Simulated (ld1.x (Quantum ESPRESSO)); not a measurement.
hafnium (Hf): PAW pseudisation with LDA (PZ), scalar-relativistic reference atom.

ld1.x (Quantum ESPRESSO) 7.5 was run on this input:

```
&input
   title='Hf', zed=72., rel=1, dft='PZ', iswitch=3,
   config='[Xe] 4f14 5d2 6s2 6p0',
   nld=3, rlderiv=2.55, eminld=-7.0, emaxld=5.0, deld=0.02
 /
 &inputp
   pseudotype=3, lpaw=.true., tm=.true., lloc=-1, rcloc=1.50,
   nlcc=.true., rcore=1.30,
   which_augfun='PSQ', rmatch_augfun_nc=.true.,
   file_pseudopw='Hf.UPF', file_wfcaegen='ae.wfc', file_wfcncgen='nc.wfc', file_beta='beta', file_chi='chi', file_wfcusgen='us.wfc'
 /
6
5S  1  0   2.00   0.00  1.70  1.95  0.0
6S  2  0   2.00   0.00  1.70  1.95  0.0
5P  2  1   6.00   0.00  1.95  2.20  0.0
6P  3  1   0.00   0.00  1.95  2.20  0.0
5D  3  2   2.00   0.00  1.75  2.35  0.0
5D  3  2   0.00   0.75  1.75  2.35  0.0
 &test
   configts(1)='5s2 5p6 5d2 6s2 6p0'
 /
```

Command:

```bash
ld1.x < Hf.in > Hf.out
```

The program printed (shortened: banner, matrices, multipoles, cross overlaps and the repeated all-electron block are left out):

```
[... start of the log left out ...]
     s(6S/6S) =  1.000000  <r> =   3.4238  <r2> =   13.3774  r(max) =   2.8888
     s(6P/6P) =  1.000000  <r> =   5.0253  <r2> =   29.3667  r(max) =   4.0484

     ------------------------ End of All-electron run ------------------------

     --------------------- Generating PAW atomic setup --------------------

      Generating local potential from pseudized AE potential:
      Matching radius rcloc =   1.5000

      Local pseudo, rcloc= 1.489 Estimated cut-off energy=    11.25 Ry

      Computing core charge for nlcc:

       r > 1.31 : true rho core
       r < 1.31 : rho core = a sin(br)/r    a=   4.58  b=   2.03

      Integrated core pseudo-charge :   4.04
      Wfc-us  5S rcutus= 1.961  Estimated cut-off energy=    14.61 Ry
      Wfc-us  6S rcutus= 1.961  Estimated cut-off energy=    29.71 Ry
      Wfc-us  5P rcutus= 2.222  Estimated cut-off energy=    17.41 Ry
      Wfc-us  6P rcutus= 2.222  Estimated cut-off energy=    32.45 Ry
      Wfc-us  5D rcutus= 2.336  Estimated cut-off energy=    20.85 Ry
      Wfc-us  5D rcutus= 2.336  Estimated cut-off energy=    26.25 Ry

     Required augmentation: PSQ   radius:    2.350000

     Q pseudized with Bessel functions
     Expected ecutrho=     136.2545 due to l1=  2   l2=  2

 %%%%%%%%%%%%%%%%%%%%%%%%%%%%%%%%%%%%%%%%%%%%%%%%%%%%%%%%%%%%%%%%%%%%%%%%%%%%%%
     Error in routine new_paw_hamiltonian (1):
     negative rho
 %%%%%%%%%%%%%%%%%%%%%%%%%%%%%%%%%%%%%%%%%%%%%%%%%%%%%%%%%%%%%%%%%%%%%%%%%%%%%%

     stopping ...
```

The run stopped because the spherical valence density built from the smooth waves and the augmentation charge turned negative at some radius.

The run took about 0.21 s on one core of a shared server CPU.
